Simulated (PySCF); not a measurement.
A single-point calculation

Ra(OH)2(NH3) (singlet). PySCF 2.14.0, RKS PBE0, Ra CRENBL with ECP78, O def2-SVP, H def2-SVP, N def2-SVP; non-relativistic Hamiltonian with scalar-relativistic core potentials where named; density fitting; no spin-orbit coupling. Purpose: singlet excitations, Tamm-Dancoff PBE0.

```python
mol = gto.M(atom='''
Ra     0.07793     0.07675    -0.25382
O      1.98851    -0.43886     1.07655
H      2.56897    -0.40468     1.85387
O     -1.35048     1.47101     1.04512
H     -1.61897     1.99701     1.81537
N     -1.26624    -2.30827     0.91272
H     -0.99195    -2.10594     1.88663
H     -2.29514    -2.35348     0.93048
H     -0.94567    -3.27225     0.74384''',
    basis={'Ra': 'CRENBL', 'O': 'def2-SVP', 'H': 'def2-SVP', 'N': 'def2-SVP'},
    ecp={'Ra': 'CRENBL'},
    charge=0, spin=0)
mf = dft.RKS(mol, xc='PBE0')
mf.grids.atom_grid = (50, 194)
mf = mf.density_fit()  # fitting sets: Ra AutoAux, O def2-universal-JKFIT, H def2-universal-JKFIT, N def2-universal-JKFIT
mf.conv_tol = 1e-08; mf.max_cycle = 55
mf.kernel(dm0)  # dm0: converged density of the relaxed state
td = mf.TDA(); td.nstates = 8; td.kernel()
```

Run from Python with OMP_NUM_THREADS=2; the lines above give its settings. Where DIIS fails, smearing, a level shift and second-order steps follow.
It took 27 s on 2 threads of Arm Neoverse V1, on a shared host, from an already converged density.

Task: Where do the frontier levels lie, over both spins?

Result: HOMO -5.65 eV, LUMO -0.84 eV. 

Task: What are the Mulliken charges and spins?

Result: 
```json
{"atom": "Ra1", "charge (e)": "0.935", "spin (e)": "0.000"}
{"atom": "O2", "charge (e)": "-0.679", "spin (e)": "0.000"}
{"atom": "H3", "charge (e)": "0.150", "spin (e)": "0.000"}
{"atom": "O4", "charge (e)": "-0.678", "spin (e)": "0.000"}
{"atom": "H5", "charge (e)": "0.150", "spin (e)": "0.000"}
{"atom": "N6", "charge (e)": "-0.326", "spin (e)": "0.000"}
{"atom": "H7", "charge (e)": "0.165", "spin (e)": "0.000"}
{"atom": "H8", "charge (e)": "0.144", "spin (e)": "0.000"}
{"atom": "H9", "charge (e)": "0.139", "spin (e)": "0.000"}
```

Task: Which singlet excitations follow (Tamm-Dancoff, 8 states)?

Result: 
| state | eV | oscillator strength |
| --- | --- | --- |
| 1 | 3.88 | 0.0094 |
| 2 | 3.90 | 0.0408 |
| 3 | 3.91 | 0.0171 |
| 4 | 3.98 | 0.0001 |
| 5 | 4.68 | 0.0006 |
| 6 | 4.70 | 0.0008 |
| 7 | 4.72 | 0.0184 |
| 8 | 4.79 | 0.0150 |
Functionals without range separation put charge-transfer states too low; the basis has no diffuse functions.

The geometry was relaxed with PBE (Ra CRENBL with ECP78, O def2-SVP, H def2-SVP, N def2-SVP).
